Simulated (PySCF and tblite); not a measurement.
Results of a calculation; reference values are marked as such.
C₆H₉Br, numbered as in [Br:1][C@@H:2]1[CH2:3][C@H:4]2[CH2:5][C@@H:6]1[CH2:7]2.

Level: PBE0-D3(BJ)/pcSseg-1//GFN2-xTB, thermal terms from GFN2-xTB, symmetry numbers and mirror pairs counted. Conformers within 2.5 kcal/mol (GFN2-xTB free energy) were kept, 3 at most. GIAO shieldings: PBE0/pcSseg-1. Shifts are against TMS (¹H), TMS (¹³C) at the same level; of two unlike H on one atom, a is the less shielded. (PySCF 2.14, tblite 0.8.)

(1) List the conformer-averaged shifts at 298.15 K.

Spin–orbit effects of the heavy atoms on shieldings are missing. At a carbon that bears Br the missing effect is some 10 ppm, beside I tens of ppm. Shifts are unscaled: against experiment ¹³C can be off by 15 ppm or more and ¹H by 0.8 ppm.

Answers

(1) ¹H: 4.40 (H2, 1H), 2.55 (H6, 1H), 2.42 (H4, 1H), 2.34 (H3a, 1H), 2.04 (H3b, 1H), 1.78 (H7a, 1H), 1.76 (H5a, 1H), 1.75 (H7b, 1H), 0.88 (H5b, 1H) ppm. ¹³C: 64.6 (C2), 50.6 (C6), 43.5 (C3), 41.0 (C4), 40.3 (C5), 39.1 (C7) ppm.

Cost: the run behind this (16 atoms in its input) took 59 s on one thread of Intel Xeon Platinum 8581C. The host was shared with other jobs.
